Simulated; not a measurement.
Reactions of CH5BOS, SMILES `COBS`.

Calculated with an electronic-structure code (gas phase, PBE0-D4/def2-TZVP geometries, no zero-point term in ΔE). CCSD(T)/CBS is the MP2 limit (def2-TZVPP, def2-QZVPP) plus CCSD(T) − MP2 in def2-TZVPP, frozen cores. This one scheme is used for every species, atoms too. DFT in def2-TZVPP. No spin–orbit coupling; open shells (•) take unrestricted orbitals. Spin–orbit coupling would lower the free atoms: a little for B, C, O, S. Bonds to Br, Ge are less sure, by a few kJ/mol each and by 10 to 20 or more in all where they break to atoms, as the def2 sets lack core-valence functions. Scalar relativity is left out up to krypton. Each species was taken in one conformer, which may not be the lowest.

| reaction | ωB97M-V (kJ/mol) | PBE-D4 (kJ/mol) |
| --- | --- | --- |
| `COBS` → `CO[B]S`• + H• | 464 | 435 |
| `COBS` + `[SiH3]`• → `CO[B]S`• + SiH₄ | 57 | 53 |
| `COBS` + H–F → `COBF` + H₂S | -80 | -67 |
| `COBS` → B• + C• + 5 H• + O• + S• | 3391 | 3440 |
| `COBS` + `[SiH3][NH][GeH3]` → `C[N]([SiH3])[GeH3]` + `OBS` | -8 | -11 |
| `COBS` + HBr → `COBBr` + H₂S | -11 | -6 |
| `COBS` + `BC` → `CBBOC` + H₂S | 101 | 96 |
| `COBS` + `BS` → `BSBS` + CH₃OH | 77 | 69 |
| `COBS` → `[BH]S`• + `C[O]`• | 582 | 557 |
| `COBS` + CH₃NH₂ → `CNBS` + CH₃OH | 4 | 1 |

**Question.** Give the CCSD(T)/CBS values in the same order. (Best estimate.)

**Answer.** The program gave: 460, 53, -72, 3365, -11, -13, 100, 71, 587, 3 kJ/mol.

Largest T1 diagnostic: 0.019, for `C[O]`•.

Wall-clock times of runs on species here (2 to 13 atoms): PBE0-D4/def2-TZVPP single point (21 runs), 0.15 to 20 s each; PBE0-D4/def2-TZVP vibrational analysis (20 runs), 1.2 s to 9.5 min each. They ran on 2 to 4 threads of various AMD EPYC, Arm Neoverse and Intel Xeon processors (where recorded). Some hosts were shared, so the times are rough. The program was a development build.
